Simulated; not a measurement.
All-electron atom: Mo IV in [Kr] 4d3.

Method: Dirac Kohn-Sham, exchange-only PBE, spin-unpolarised, spherical densities, finite nucleus; open shells are shared between the two j in proportion to 2j + 1; Fermi nuclear charge, rms radius 4.4091 fm; computed with a radial shooting solver on a logarithmic mesh with Libxc functionals.

Energy parts (eV):
| part | energy |
|---|---|
| total | -110078.986 |
| kinetic | 114195.631 |
| electron-nucleus | -264808.829 |
| Hartree | 43818.662 |
| exchange | -3284.449 |

Orbitals (lengths in bohr, moments of r in powers of bohr):
orbital  occ.  eigenvalue (eV)      <r>  small-component weight
1s1/2       2        -19845.27  0.03517                2.35e-02
2s1/2       2        -2829.511   0.1534                4.81e-03
2p1/2       2        -2605.662   0.1307                4.82e-03
2p3/2       4        -2499.082   0.1353                4.66e-03
3s1/2       2        -507.5118   0.4287                1.28e-03
3p1/2       2        -422.3571   0.4234                1.23e-03
3p3/2       4        -404.8052   0.4339                1.19e-03
3d3/2       4        -254.2707   0.4132                1.07e-03
3d5/2       6        -250.9461   0.4167                1.06e-03
4s1/2       2         -94.9962    1.097                2.95e-04
4p1/2       2         -70.5068    1.194                2.50e-04
4p3/2       4         -67.9167    1.222                2.41e-04
4d3/2     1.2         -31.9740    1.621                1.41e-04
4d5/2     1.8         -31.6918    1.634                1.39e-04

The highest occupied level is 4d5/2 at -31.692 eV. For comparison, the ionisation energy in NIST's Atomic Spectra Database is 40.3 eV (semi-empirical). In exact Kohn-Sham theory the highest level is minus the ionisation energy, but local and semilocal functionals leave it too shallow, through self-interaction and a potential that decays too fast; potentials with the right tail come closer. The electron density at the nucleus is 9.087e+04 e/bohr^3. Summed over all electrons, <r^2> = 26.16 bohr^2, which gives a Langevin (diamagnetic) susceptibility term of -20.7 x 10^-6 cm^3/mol. The density falls to 0.001 e/bohr^3 at r = 3.33 bohr.

Beside tabulated values, note that spin-unpolarised runs miss the spin-polarisation part of the exchange energy of open shells.

The calculation behind this took 0.12 s of wall time on one thread (processor not recorded).
